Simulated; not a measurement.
Reactions of BrHMgO (`[OH][Mg][Br]`).

Computed with an electronic-structure code on PBE0-D4/def2-TZVP structures; ΔE is electronic, products minus reactants. CCSD(T)/CBS adds triple-zeta CCSD(T) − MP2 to the extrapolated MP2 energy (def2 sets, frozen cores). This one scheme is used for every species, atoms too. DFT in def2-TZVPP. No spin–orbit coupling; open shells (•) take unrestricted orbitals. Spin–orbit coupling would lower the free atoms: a little for O; clearly for Br. Bonds to Br, Mg are less sure, by a few kJ/mol each and by 10 to 20 or more in all where they break to atoms, as the def2 sets lack core-valence functions. Scalar relativity is left out up to krypton. One conformer a species, not always the lowest.

| reaction | LDA (SPW92) (kJ/mol) | CCSD(T)/CBS(def2) (kJ/mol) |
| --- | --- | --- |
| `[OH][Mg][Br]` → `[Mg][Br]`• + `[OH]`• | 510 | 480 |
| `[OH][Mg][Br]` + HCl → `[OH][Mg][Cl]` + HBr | 8 | 9 |
| `[OH][Mg][Br]` + HCl → `[Cl][Mg][Br]` + H₂O | -75 | -79 |
| `[OH][Mg][Br]` + H–F → `[OH][Mg][F]` + HBr | 29 | 34 |
| `[OH][Mg][Br]` + HBr → `[Br][Mg][Br]` + H₂O | -83 | -88 |
| `[OH][Mg][Br]` → Br• + H• + Mg (atom) + O• | 1338 | 1206 |
| `[OH][Mg][Br]` + H₂ → `[MgH][Br]` + H₂O | 82 | 99 |
| `[OH][Mg][Br]` + NH₃ → `[NH2][Mg][Br]` + H₂O | 56 | 61 |
| `[OH][Mg][Br]` + CH₃OH → `C[O][Mg][Br]` + H₂O | 0 | -2 |
| `[OH][Mg][Br]` + H₂O → `[OH][Mg][OH]` + HBr | 87 | 94 |

Largest T1 diagnostic: 0.011, for `[OH][Mg][F]`.

Wall-clock times of runs on species here (2 to 7 atoms): PBE0-D4/def2-TZVPP single point (18 runs), 0.05 to 3.7 s each; CCSD(T)/def2-TZVPP single point (18 runs), 0.1 s to 2.1 min each; PBE0-D4/def2-TZVP relaxation (18 runs), 0.15 to 44 s each; PBE0-D4/def2-TZVP vibrational analysis (18 runs), 0.15 s to 2.1 min each. They ran on 2 to 4 threads of AMD EPYC 7R13 or Arm Neoverse V1 (where recorded). Some hosts were shared, and the program was a development build.
